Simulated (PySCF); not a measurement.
# Spin-rotation constants: SMILES O=C[Si@@H]1C[SiH2][GeH2]1, C$_{2}$H$_{8}$GeOSi$_{2}$

Geometry:
| atom | x (Å) | y (Å) | z (Å) |
| --- | --- | --- | --- |
| O1 | 1.914 | 1.418 | 0.814 |
| C2 | 1.986 | 0.218 | 0.945 |
| Si3 | 0.801 | -0.939 | -0.041 |
| C4 | 0.126 | 0.095 | -1.480 |
| Si5 | -1.289 | 0.995 | -0.565 |
| Ge6 | -1.295 | -0.726 | 1.116 |
| H7 | 2.713 | -0.222 | 1.684 |
| H8 | 1.472 | -2.244 | -0.340 |
| H9 | -0.312 | -0.564 | -2.249 |
| H10 | 0.870 | 0.749 | -1.961 |
| H11 | -0.881 | 2.328 | -0.039 |
| H12 | -2.533 | 1.146 | -1.383 |
| H13 | -2.298 | -1.867 | 0.860 |
| H14 | -1.274 | -0.386 | 2.615 |

Computed, not measured: GIAO B97-2/pcSseg-1 magnetisability, rotational g tensor and spin-rotation constants, non-relativistic, gas phase in PySCF 2.14.0. Geometry: PBE0-D3(BJ)/def2-SVP.

The calculation is non-relativistic, which matters for the atoms heavier than Zn.

Give the nuclear spin-rotation constants along the inertial axes (H = +C I·J) beside the isotropic shieldings.

Rotational constants 1.9527, 1.2367, 1.0263 GHz. A star marks the isotopologue with that one atom substituted, in its own axes.
| atom | isotope | Caa (kHz) | Cbb (kHz) | Ccc (kHz) | mean (kHz) | σ (ppm) |
| --- | --- | --- | --- | --- | --- | --- |
| H7 | 1H | -0.094 | 0.149 | -0.071 | -0.005 | 19.1 |
| H8 | 1H | -0.160 | -0.079 | 0.027 | -0.071 | 26.0 |
| H9 | 1H | -0.199 | -0.119 | -0.019 | -0.112 | 31.0 |
| H10 | 1H | -0.029 | -0.092 | -0.124 | -0.081 | 30.7 |
| H11 | 1H | -0.124 | -0.095 | 0.018 | -0.067 | 26.5 |
| H12 | 1H | -0.061 | -0.012 | -0.086 | -0.053 | 26.6 |
| H13 | 1H | -0.005 | -0.114 | -0.056 | -0.058 | 27.4 |
| H14 | 1H | -0.172 | -0.059 | -0.017 | -0.083 | 27.6 |
| O1 | 17O* | -0.680 | -1.408 | -0.835 | -0.974 | -545.8 |
| C2 | 13C* | 0.705 | 0.779 | 0.456 | 0.646 | -54.9 |
| Si3 | 29Si* | -1.231 | -0.650 | -0.644 | -0.842 | 381.7 |
| C4 | 13C* | 0.206 | 0.143 | 0.119 | 0.156 | 188.1 |
| Si5 | 29Si* | -1.095 | -0.740 | -0.588 | -0.808 | 394.8 |
| Ge6 | 73Ge* | -0.493 | -0.291 | -0.250 | -0.345 | 1615.9 |

For the geometry as given, no vibrational averaging.

How do the rotational constants and the g tensor change when H7, H8, H9, H10, H11, H12, H13, H14 are replaced by deuterium?

Constants 1.6794, 1.1339, 0.9350 GHz; g -0.0249, -0.0238, -0.0186, against -0.0291, -0.0261, -0.0202 before.

The PySCF run behind this (14 atoms in its input) took 26 s of wall time on one thread of Arm Neoverse V2, with a peak memory of 0.88 GiB. The host was shared with other jobs, which can slow a run.
